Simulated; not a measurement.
Starting geometry of a relaxation: Ge2Te2, start arrangement: planar ring, atoms in the order Ge-Te-Ge-Te.

```xyz
4

Ge     1.8089     0.0000     0.0000
Te     0.0000     1.8089     0.0000
Ge    -1.8089     0.0000     0.0000
Te     0.0000    -1.8089     0.0000
```
Charge 0, spin multiplicity 1.

Task: What does the optimisation end at, by PBE0-D3(BJ)/def2-TZVP with def2 ECPs, restricted?

Result: After 4 energy evaluations the energy has fallen by 3.40 kcal/mol and the network of the start is kept, and the end is planar, 4 bonds (2 Ge with 2 neighbours, 2 Te with 2 neighbours). The end point (D2h): first-order saddle, 81i cm⁻¹. The lowest imaginary mode moves mainly Ge1, Ge3, Te2, Te4. The symmetry of the start probably held the run here.
Pushed off the saddle, the structure relaxes by a further 5.87 kcal/mol and now the bonds are those of the previous point: three-dimensional, 4 bonds (2 Ge with 2 neighbours, 2 Te with 2 neighbours) (now against before: another conformation, Ge–Te–Ge–Te torsions 32° against 0°). The end point (C2v): minimum.

Final geometry:
```xyz
4

Ge     1.5660     0.0000    -0.4036
Te     0.0000     1.9449     0.3175
Ge    -1.5660     0.0000    -0.4036
Te     0.0000    -1.9449     0.3175
```

Spin–orbit coupling is left out, which matters for heavy atoms. The multiplicity was held at 1; other spin states were not compared, and one may lie lower. Bonds are judged by distance (1.2 times the sum of covalent radii, 1.32 for bridging hydrogen, 1.5 where pieces are held stiffly; atoms across a flat four-ring of two O, N, S or halogen bridges, and doubly bridged s-block atoms, are not joined).
